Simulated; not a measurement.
`C[Si](F)(Cl)C#N` + `[F][Al]([Cl])[Br]` → `C[Si](Cl)(Cl)C#N` + `[F][Al]([F])[Br]` at 700 K and 1 bar (redistribution).

Computed with an electronic-structure code on PBE0-D4/def2-TZVP structures; ΔE is electronic, products minus reactants. CBS: MP2 limit from def2 TZ/QZ plus the TZ coupled-cluster correction, frozen cores. For Br outer-core shells are correlated without core-valence functions, which leaves a few kJ/mol of doubt a bond. Scalar relativity is left out up to krypton.

```json
{"species": "`C[Si](F)(Cl)C#N`", "CCSD(T)/CBS energy (Eh)": "-981.39630", "H − E (kJ/mol)": "210.9", "S (J/(mol·K))": "478.8"}
{"species": "`[F][Al]([Cl])[Br]`", "CCSD(T)/CBS energy (Eh)": "-3375.12363", "H − E (kJ/mol)": "60.9", "S (J/(mol·K))": "392.7"}
{"species": "`C[Si](Cl)(Cl)C#N`", "CCSD(T)/CBS energy (Eh)": "-1341.36541", "H − E (kJ/mol)": "209.7", "S (J/(mol·K))": "492.1"}
{"species": "`[F][Al]([F])[Br]`", "CCSD(T)/CBS energy (Eh)": "-3015.14527", "H − E (kJ/mol)": "61.9", "S (J/(mol·K))": "373.1"}
```

H − E and S are ideal-gas, rigid-rotor, harmonic terms from PBE0-D4/def2-TZVP, for one conformer and one mirror image of each species. 1 Eh = 2625.50 kJ/mol, R = 8.31446 J/(mol·K).

By hand: ΔE, ΔH, ΔS and ΔG.

ΔE = (-1341.36541) + (-3015.14527) − (-981.39630) − (-3375.12363) = 0.00925 Eh = 24.3 kJ/mol. Δ(H − E) = 209.7 + 61.9 − 210.9 − 60.9 = -0.2, so ΔH = 24.1 kJ/mol. ΔS = 492.1 + 373.1 − 478.8 − 392.7 = -6.3 J/(mol·K). ΔG = 24.1 − 700 × (-6.3)/1000 = 28.5 kJ/mol.

By hand: the equilibrium constant, and the temperature at which ΔG would vanish if ΔH and ΔS stayed fixed.

log₁₀ K = −ΔG/(RT ln 10) = -2.1. ΔH and −TΔS have one sign here, so there is no such temperature.

The number of gas molecules stays the same, so ΔS is small and ΔH decides. A doubt of 5 kJ/mol in ΔE shifts log₁₀ K by 0.4 here. Other conformers and mirror images would add mixing entropy, several J/(mol·K) or more a flexible species. These are equilibria of isolated gas molecules and say nothing of rates. Largest T1 diagnostic: 0.012 (customary marks: 0.02 for closed shells, 0.045 for open ones).

ΔS is within the doubt of such terms, so its sign, and with it that verdict, could turn.

Wall-clock times of runs on species here (4 to 9 atoms): PBE0-D4/def2-TZVP relaxation (4 runs), 8.5 to 25 s each on 2 threads, plus one NVIDIA H100 GPU for 2 of the runs; PBE0-D4/def2-TZVP vibrational analysis (4 runs), 28 s to 1.8 min each on 2 threads, plus one NVIDIA H100 GPU for 2 of the runs. The processor was AMD EPYC 7R13 (where recorded). Some hosts and some GPUs were shared with other jobs. The program was a development build.
